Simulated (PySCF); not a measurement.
C6H5 (SMILES [c-]1ccccc1), charge -1, singlet, geometry from GFN2-xTB; PySCF with B3LYP/6-31G, SS(V)PE(dichloromethane).

The PySCF input:
```python
from pyscf import gto, scf, dft, solvent

mol = gto.M(
    atom='''
C     0.00690819    1.54777118    0.00199343
C     1.16925305    0.73610076    0.00939670
C     1.18786957   -0.64949523    0.00779185
C    -0.00604381   -1.35410703   -0.00174400
C    -1.19361984   -0.63884368   -0.00945115
C    -1.16263559    0.74653047   -0.00748717
H     2.14558513    1.24182245    0.01710623
H     2.13385969   -1.20186044    0.01395299
H    -0.01091701   -2.44594132   -0.00315022
H    -2.14450285   -1.18272485   -0.01702418
H    -2.13441439    1.26096536   -0.01388279
''',
    basis='6-31g',
    charge=-1,
    verbose=4,
)

mf = dft.RKS(mol)
mf.xc = 'b3lyp'
mf = mf.PCM()
mf.with_solvent.method = 'SS(V)PE'
mf.with_solvent.eps = 8.93
mf.kernel()
```

Q: What does PySCF print? Leave out banner, timings and long lists.

A: 
```
PySCF version 2.14.0

[INPUT] verbose = 4
[INPUT] num. atoms = 11
[INPUT] num. electrons = 42
[INPUT] charge = -1
[INPUT] spin (= nelec alpha-beta = 2S) = 0
[INPUT] symmetry False subgroup None
[INPUT] Mole.unit = angstrom
[INPUT] Symbol           X                Y                Z      unit          X                Y                Z       unit  Magmom
[INPUT]  1 C      0.006908190000   1.547771180000   0.001993430000 AA    0.013054587116   2.924863633695   0.003767036748 Bohr   0.0
[INPUT]  2 C      1.169253050000   0.736100760000   0.009396700000 AA    2.209568034812   1.391028836484   0.017757189475 Bohr   0.0
[INPUT]  3 C      1.187869570000  -0.649495230000   0.007791850000 AA    2.244748159005  -1.227368103911   0.014724462504 Bohr   0.0
[INPUT]  4 C     -0.006043810000  -1.354107030000  -0.001744000000 AA   -0.011421145649  -2.558891430048  -0.003295682361 Bohr   0.0
[INPUT]  5 C     -1.193619840000  -0.638843680000  -0.009451150000 AA   -2.255614594447  -1.207239591609  -0.017860085062 Bohr   0.0
[INPUT]  6 C     -1.162635590000   0.746530470000  -0.007487170000 AA   -2.197062847772   1.410738131943  -0.014148700748 Bohr   0.0
[INPUT]  7 H      2.145585130000   1.241822450000   0.017106230000 AA    4.054568272639   2.346704325836   0.032326089724 Bohr   0.0
[INPUT]  8 H      2.133859690000  -1.201860440000   0.013952990000 AA    4.032410402349  -2.271187071549   0.026367329719 Bohr   0.0
[INPUT]  9 H     -0.010917010000  -2.445941320000  -0.003150220000 AA   -0.020630158999  -4.622159211557  -0.005953053032 Bohr   0.0
[INPUT] 10 H     -2.144502850000  -1.182724850000  -0.017024180000 AA   -4.052523059849  -2.235026047217  -0.032171037695 Bohr   0.0
[INPUT] 11 H     -2.134414390000   1.260965360000  -0.013882790000 AA   -4.033458633431   2.382879182964  -0.026234670945 Bohr   0.0

nuclear repulsion = 193.973459653439
number of shells = 40
number of NR pGTOs = 152
number of NR cGTOs = 64
basis = 6-31g
ecp = {}

******** <class 'pyscf.solvent._attach_solvent.PCMRKS'> ********
method = PCMRKS
initial guess = minao
damping factor = 0
level_shift factor = 0
DIIS = <class 'pyscf.scf.diis.CDIIS'>
diis_start_cycle = 1
diis_space = 8
diis_damp = 0
SCF conv_tol = 1e-09
SCF conv_tol_grad = None
SCF max_cycles = 50
direct_scf = True
direct_scf_tol = 1e-13
XC library pyscf.dft.libxc version 7.1.2
    S. Lehtola, C. Steigemann, M. J. T. Oliveira, and M. A. L. Marques,  SoftwareX 7, 1–5 (2018)
XC functionals = b3lyp
    P. J. Stephens, F. J. Devlin, C. F. Chabalowski, and M. J. Frisch,  J. Phys. Chem. 98, 11623 (1994)
radial grids:
    Treutler-Ahlrichs [JCP 102, 346 (1995); DOI:10.1063/1.469408] (M4) radial grids

becke partition: Becke, JCP 88, 2547 (1988); DOI:10.1063/1.454033
pruning grids: <function nwchem_prune>
grids dens level: 3
symmetrized grids: False
atomic radii adjust function: <function treutler_atomic_radii_adjust>
small_rho_cutoff = 0
******** <class 'pyscf.solvent.pcm.PCM'> (In testing) ********

WARN: PCM is an experimental feature. It is still in testing.
Features and APIs may be changed in the future.

lebedev_order = 29 (302 grids per sphere)
eps = 8.93
frozen = False
Set gradient conv threshold to 3.16228e-05
Initial guess from minao.
tot grids = 133752
PCM E_diel = -0.000200386473470946
Solvent Energy = -0.000200386473470946
init E= -232.386482489645
  HOMO = -0.235178227545197  LUMO = -0.0699041910278683  gap/eV = 4.49734
PCM E_diel = -0.107473927097856
Solvent Energy = -0.107473927097856
cycle= 1 E= -231.500334869271  delta_E= 0.886  |g|= 0.54  |ddm|= 3.47
  HOMO = 0.0329671365162949  LUMO = 0.138402369117991  gap/eV = 2.86904
PCM E_diel = -0.0732753277826294
Solvent Energy = -0.0732753277826294
cycle= 2 E= -231.490105393938  delta_E= 0.0102  |g|= 0.578  |ddm|= 2.52
  HOMO = -0.0918253716284494  LUMO = 0.0750919697318033  gap/eV = 4.54205
PCM E_diel = -0.0898530147318082
Solvent Energy = -0.0898530147318082
cycle= 3 E= -231.593475638846  delta_E= -0.103  |g|= 0.0961  |ddm|= 1.58
  HOMO = -0.0853939751674559  LUMO = 0.0694619548848443  gap/eV = 4.21384
PCM E_diel = -0.0868024778772174
Solvent Energy = -0.0868024778772174
cycle= 4 E= -231.59598711457  delta_E= -0.00251  |g|= 0.0304  |ddm|= 0.153
  HOMO = -0.0877650032226016  LUMO = 0.0701296844537556  gap/eV = 4.29653
PCM E_diel = -0.087337991194102
Solvent Energy = -0.087337991194102
cycle= 5 E= -231.596258637304  delta_E= -0.000272  |g|= 0.00325  |ddm|= 0.0428
  HOMO = -0.0879952670667448  LUMO = 0.0704297785046852  gap/eV = 4.31097
PCM E_diel = -0.0873515604919441
Solvent Energy = -0.0873515604919441
cycle= 6 E= -231.596260533436  delta_E= -1.9e-06  |g|= 0.00188  |ddm|= 0.00591
  HOMO = -0.0879092734856097  LUMO = 0.0703090300155704  gap/eV = 4.30534
PCM E_diel = -0.0873564780189446
Solvent Energy = -0.0873564780189446
cycle= 7 E= -231.596261489366  delta_E= -9.56e-07  |g|= 9.79e-05  |ddm|= 0.00252
  HOMO = -0.0879155497305475  LUMO = 0.0703145348403154  gap/eV = 4.30566
PCM E_diel = -0.0873572943529852
Solvent Energy = -0.0873572943529852
cycle= 8 E= -231.596261492163  delta_E= -2.8e-09  |g|= 4.12e-05  |ddm|= 0.00028
  HOMO = -0.0879148608456006  LUMO = 0.0703151071776928  gap/eV = 4.30566
PCM E_diel = -0.0873572974987445
Solvent Energy = -0.0873572974987445
cycle= 9 E= -231.596261492599  delta_E= -4.36e-10  |g|= 1.24e-05  |ddm|= 4.39e-05
  HOMO = -0.0879160624231519  LUMO = 0.0703155000104103  gap/eV = 4.30570
PCM E_diel = -0.0873573767607051
Solvent Energy = -0.0873573767607051
Extra cycle  E= -231.596261492571  delta_E= 2.76e-11  |g|= 1.6e-05  |ddm|= 2.58e-05
converged SCF energy = -231.596261492571
```
